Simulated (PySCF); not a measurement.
H$_{2}$BClO (SMILES OBCl), singlet, at a GFN2-xTB geometry; HF/def2-SVP, TDA (PySCF).

A correct input:

Input for PySCF:
```python
from pyscf import gto, scf, tdscf

mol = gto.Mole()
mol.atom = '''
    B    -0.727717   -0.300901    0.019578
    H    -1.385759   -1.124098    0.525186
    Cl    0.944526   -0.147153    0.450629
    O    -1.285701    0.494780   -0.874105
    H    -0.746993    1.171970   -1.290925
'''
mol.basis = 'def2-svp'
mol.charge = 0
mol.spin = 0
mol.verbose = 4
mol.build()

mf = scf.RHF(mol)
mf.kernel()
td = mf.TDA()
td.nstates = 5
td.kernel()
td.analyze()
```

It converges to -560.08403 Eh.

Edit:
```diff
 mf.kernel()
-td = mf.TDA()
+td = mf.TDDFT_TDA()
 td.nstates = 5
```

### Question
What happens when this is run?

### Answer
The class name is misspelt. The run stops with an error: `AttributeError: 'RHF' object has no attribute 'TDDFT_TDA'`.

Edit:
```diff
 td = mf.TDA()
-td.nstates = 5
+td.nstate = 5
 td.kernel()
```

### Question
What happens when this is run?

### Answer
td.nstate is no attribute, so the default of three states ran. The run ends without an error and gives excitation energies of 8.94, 9.66, 10.22 eV, where the correct input gives 8.94, 9.66, 10.22, 11.09, 11.49 eV.

Edit:
```diff
 '''
-mol.basis = 'def2-svp'
+mol.basis = 'sto-3g'
 mol.charge = 0
```

### Question
Predict the outcome of the edited job.

### Answer
A minimal basis was used for excited states. The run ends without an error and gives excitation energies of 9.94, 10.43, 11.59, 13.07, 13.36 eV, where the correct input gives 8.94, 9.66, 10.22, 11.09, 11.49 eV.
